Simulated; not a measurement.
Reactions of C3H7NSe (`CN=C[Se]C`).

Isolated molecules relaxed with PBE0-D4/def2-TZVP; ΔE leaves out vibrations. CCSD(T)/CBS adds triple-zeta CCSD(T) − MP2 to the extrapolated MP2 energy (def2 sets, frozen cores). This one scheme is used for every species, atoms too. Double bonds are as drawn, so ΔE can hold a change between cis and trans. Open shells (•) are unrestricted, without spin–orbit coupling. Spin–orbit coupling would lower the free atoms: a little for C; clearly for Se. Elements past krypton have def2 core potentials. Bonds to In, Se, Zr are less sure, by a few kJ/mol each and by 10 to 20 or more in all where they break to atoms, as the def2 sets lack core-valence functions. Scalar relativity is left out up to krypton. Each species was taken in one conformer, which may not be the lowest.

```
                                                                           reaction  HF/CBS(def2) (kJ/mol)  MP2/CBS(def2) (kJ/mol)
`C/N=C\[Se]C` + `C[O][Zr]([NH2])([OH])[F]` → `C[O][Zr]([OH])([F])[Se]C` + `C/N=C\N`                    -52                     -39
                    `C/N=C\[Se]C` + `OC(O)N[SiH3]` → `C[Se]C(O)O` + `C/N=C/N[SiH3]`                    -18                     -14
                                     `C/N=C\[Se]C` + `CCl` → `C/N=C\CCl` + `C[SeH]`                      8                      32
                                           `C/N=C\[Se]C` + H₂ → `C/N=C/[SeH]` + CH₄                    -91                     -50
                                                     `C/N=C\[Se]C` → `C=CC(N)[SeH]`                      4                      11
                                             `C/N=C\[Se]C` → 3 C• + 7 H• + N• + Se•                   3154                    4543
                                  `C/N=C\[Se]C` → `[CH2]` (triplet) + `C/N=C/[SeH]`                    284                     463
                                                        `C/N=C\[Se]C` → `C[Se]CC=N`                    -19                     -13
                                `C/N=C\[Se]C` + `[AlH3]` → `C/N=C\[Se][AlH2]` + CH₄                   -162                    -170
                    `C/N=C\[Se]C` + `[NH2][InH][Cl]` → `C[Se][InH][Cl]` + `C/N=C\N`                   -119                     -93
```

Task: Give the CCSD(T)/CBS values in the same order. (Estimate.)

Result: The calculation gave: -38, -13, 25, -58, 9, 4481, 446, -15, -168, -93 kJ/mol.

Largest T1 diagnostic: 0.016, for `C[O][Zr]([NH2])([OH])[F]`.

Wall-clock times of runs on species here (2 to 14 atoms): PBE0-D4/def2-TZVP relaxation (20 runs), 0.15 s to 2.6 min each on 2 to 4 threads, plus one NVIDIA H100 GPU for 2 of the runs; PBE0-D4/def2-TZVP vibrational analysis (11 runs), 0.15 s to 2.7 min each on 2 to 4 threads, plus one NVIDIA H100 GPU for one of the runs. They ran on various AMD EPYC, Arm Neoverse and Intel Xeon processors (where recorded). Some hosts and some GPUs were shared, so the times are rough. The program was a development build.
